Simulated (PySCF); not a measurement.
Positional isomers: butadiene amino+boryl. Isolated molecules, 0 K electronic values unless said otherwise. One relaxed conformer stands for each flexible species; it need not be the lowest. Strings in code marks are SMILES.

The numbers are results of PBE-D3(BJ)/def2-TZVP // PBE0-D4/def2-TZVP run with PySCF, not measurements. Delta-SCF ions had no search for a lower state. Excitations are Tamm–Dancoff values on a coarser integration grid. The basis has no diffuse functions, so Rydberg states are missing or too high.

```tsv
species	LUMO (eV)	vertical ionisation energy (Delta-SCF) (eV)	S1 excitation (TDA) (eV)
`C(C(B)=C)(N)=C`	___	8.08	2.64
`B/C(N)=C/C=C`	-2.94	7.77	___
`B/C(N)=C\C=C`	___	___	3.12
`B/C=C(/N)C=C`	-2.59	8.41	4.36
`C(=C\B)(/C=C)N`	-2.84	8.39	3.95
`B/C=C\C=C/N`	-2.60	7.80	3.87
```

**Question.** What belongs in the gaps?

**Answer.** 
- `C(C(B)=C)(N)=C`, LUMO (eV): -2.92
- `B/C(N)=C/C=C`, S1 excitation (TDA) (eV): 3.40
- `B/C(N)=C\C=C`, LUMO (eV): -2.95
- `B/C(N)=C\C=C`, vertical ionisation energy (Delta-SCF) (eV): 7.61
